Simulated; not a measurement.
Dispersion coefficients C6 (hartree bohr^6) between ground-configuration atoms and ions, from the Casimir-Polder integral (3/pi) of alpha_A(iw) alpha_B(iw). Calculated with a radial shooting solver on a logarithmic mesh with Libxc functionals: scalar-relativistic Kohn-Sham, LDA (Slater exchange, Perdew-Wang correlation), spin-polarised, spherical densities, finite nucleus; open shells are filled with parallel spins first (spin-orbit coupling, left out, can overturn this in heavy ions); Fermi nuclear charge, rms radius of each element as measured or else 0.836 A^(1/3) + 0.57 fm. Response by self-consistent Sternheimer equations with the Hartree and adiabatic LDA kernel, the relativistic mass of each level held fixed and spin-orbit coupling left out. For heavy and open-shell atoms this level of theory can miss by tens of per cent.

\begin{tabular}{lrrrrrr}
C6 & F & Re & Dy+ & Si+ & Bh+ & Zr3+ \\ \hline
F & 11.37 &  &  &  &  &  \\
Re & 78.65 & 683.3 &  &  &  &  \\
Dy+ & 63.30 & 582.9 & 513.1 &  &  &  \\
Si+ & 30.57 & 257.2 & 214.5 & 98.51 &  &  \\
Bh+ & 60.06 & 466.9 & 385.3 & 179.3 & 337.1 &  \\
Zr3+ & 16.29 & 109.4 & 87.89 & 42.43 & 84.66 & 23.49 \\
\end{tabular}

Static polarisabilities (bohr^3): F ([He] 2s2 2p5) 4.212, Re ([Xe] 4f14 5d5 6s2) 58.93, Dy+ ([Xe] 4f10 6s1) 63.16, Si+ ([Ne] 3s2 3p1) 18.82, Bh+ ([Rn] 5f14 6d4 7s2) 31.20, Zr3+ ([Kr] 4d1) 5.661. The combination rule 2 Ca Cb / ((alpha_b/alpha_a) Ca + (alpha_a/alpha_b) Cb) gives 579.0 for Dy+-Re, against 582.9 from the integral.

Timing: 6 timed runs behind this needed 0.34 to 2.7 s of wall time each (median 1.5 s), on one thread (processor not recorded).
